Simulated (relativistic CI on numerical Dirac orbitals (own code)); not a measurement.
## Inner-shell lines of At62+

Method of calculation: Dirac-Coulomb-Breit CI, orbitals from a KLI potential per configuration, model QED (radiative potential, 1s self-energy scaled to tabulated hydrogen-like ionisation energies), valence Slater integrals scaled by 0.85 (own radial code, finite nucleus).

CI space (outside the closed core 1s2 2p6 3s2 3p6): 2s2 3d5, 2s 3d5 4p. Levels of other configurations are missing.

The table holds the strongest lines. The upper levels have an inner-shell vacancy. Auger decay, open to those above the ionisation limit, is not computed, and radiative decays to configurations outside the model are missing too. Absolute energies can be off by a few tenths of a per cent, and at this charge the scaling can make term splittings too narrow, so close lines can change order. LS names give the leading component, which can be well under half, for lower levels too. Brackets number the levels in order of energy.

```csv
λ (Å),Upper,Lower,A (s⁻¹),gA (s⁻¹)
0.700355,2s 3d5 4p 4D°_7/2 [39],2s2 3d5 2D_5/2 [1],2.33e+14,1.87e+15
0.700224,2s 3d5 4p 4G°_11/2 [50],2s2 3d5 2G_9/2 [6],1.58e+14,1.90e+15
0.700207,2s 3d5 4p 4G°_9/2 [44],2s2 3d5 4G_7/2 [4],2.01e+14,2.01e+15
0.700188,2s 3d5 4p 4H°_13/2 [46],2s2 3d5 2H_11/2 [3],2.36e+14,3.31e+15
0.699989,2s 3d5 4p 4H°_13/2 [89],2s2 3d5 4G_11/2 [12],2.12e+14,2.97e+15
0.699945,2s 3d5 4p 2K°_15/2 [93],2s2 3d5 2I_13/2 [15],2.38e+14,3.80e+15
0.699868,2s 3d5 4p 4G°_11/2 [103],2s2 3d5 2H_9/2 [19],2.21e+14,2.65e+15
0.699852,2s 3d5 4p 2H°_11/2 [136],2s2 3d5 2G_9/2 [25],2.35e+14,2.82e+15
0.699758,2s 3d5 4p 2F°_7/2 [146],2s2 3d5 2D_5/2 [27],2.36e+14,1.89e+15
0.699685,2s 3d5 4p 2H°_11/2 [225],2s2 3d5 2G_9/2 [32],1.62e+14,1.94e+15
0.699646,2s 3d5 4p 4G°_9/2 [217],2s2 3d5 2F_7/2 [29],2.10e+14,2.10e+15
0.699624,2s 3d5 4p 2I°_13/2 [219],2s2 3d5 2H_11/2 [30],2.37e+14,3.32e+15
0.699483,2s 3d5 4p 2G°_9/2 [237],2s2 3d5 2G_7/2 [34],2.11e+14,2.11e+15
0.699228,2s 3d5 4p 2F°_7/2 [370],2s2 3d5 2D_5/2 [37],2.38e+14,1.90e+15
0.69921,2s 3d5 4p 2F°_7/2 [142],2s2 3d5 2G_9/2 [25],2.29e+14,1.83e+15
0.699102,2s 3d5 4p 2H°_11/2 [118],2s2 3d5 2I_13/2 [15],1.99e+14,2.39e+15
0.698878,2s 3d5 4p 2G°_9/2 [236],2s2 3d5 2H_11/2 [30],1.80e+14,1.80e+15
0.690522,2s 3d5 4p 4G°_11/2 [167],2s2 3d5 2H_11/2 [3],1.55e+14,1.86e+15
0.690436,2s 3d5 4p 4F°_9/2 [265],2s2 3d5 4G_11/2 [12],1.75e+14,1.75e+15
0.690395,2s 3d5 4p 4G°_11/2 [266],2s2 3d5 4G_11/2 [12],1.86e+14,2.23e+15
0.690377,2s 3d5 4p 2I°_13/2 [270],2s2 3d5 2I_13/2 [15],1.87e+14,2.62e+15
0.69037,2s 3d5 4p 2H°_11/2 [271],2s2 3d5 2I_13/2 [15],2.31e+14,2.77e+15
0.690176,2s 3d5 4p 2G°_9/2 [203],2s2 3d5 2F_7/2 [8],1.85e+14,1.85e+15
0.690171,2s 3d5 4p 2H°_11/2 [391],2s2 3d5 2H_11/2 [30],1.59e+14,1.90e+15
0.690084,2s 3d5 4p 2G°_9/2 [394],2s2 3d5 2H_11/2 [30],2.19e+14,2.19e+15
0.690075,2s 3d5 4p 2I°_13/2 [182],2s2 3d5 2H_11/2 [3],1.92e+14,2.69e+15
0.69007,2s 3d5 4p 2G°_9/2 [183],2s2 3d5 4G_7/2 [4],1.85e+14,1.85e+15
0.690025,2s 3d5 4p 2H°_11/2 [196],2s2 3d5 2G_9/2 [6],2.04e+14,2.45e+15
0.689884,2s 3d5 4p 2K°_15/2 [297],2s2 3d5 2I_13/2 [15],2.15e+14,3.44e+15
0.689874,2s 3d5 4p 2H°_11/2 [358],2s2 3d5 2G_9/2 [25],2.10e+14,2.52e+15
0.689864,2s 3d5 4p 4F°_9/2 [288],2s2 3d5 4D_7/2 [13],1.79e+14,1.79e+15
0.689859,2s 3d5 4p 2F°_5/2 [444],2s2 3d5 2D_3/2 [36],2.95e+14,1.77e+15
0.689809,2s 3d5 4p 4H°_13/2 [289],2s2 3d5 4G_11/2 [12],1.93e+14,2.70e+15
0.689698,2s 3d5 4p 4F°_9/2 [407],2s2 3d5 2F_7/2 [29],1.84e+14,1.84e+15
0.689631,2s 3d5 4p 2I°_13/2 [412],2s2 3d5 2H_11/2 [30],1.68e+14,2.36e+15
```

Run time: the calculation behind this took 0.89 s of wall time on one thread (processor not recorded).
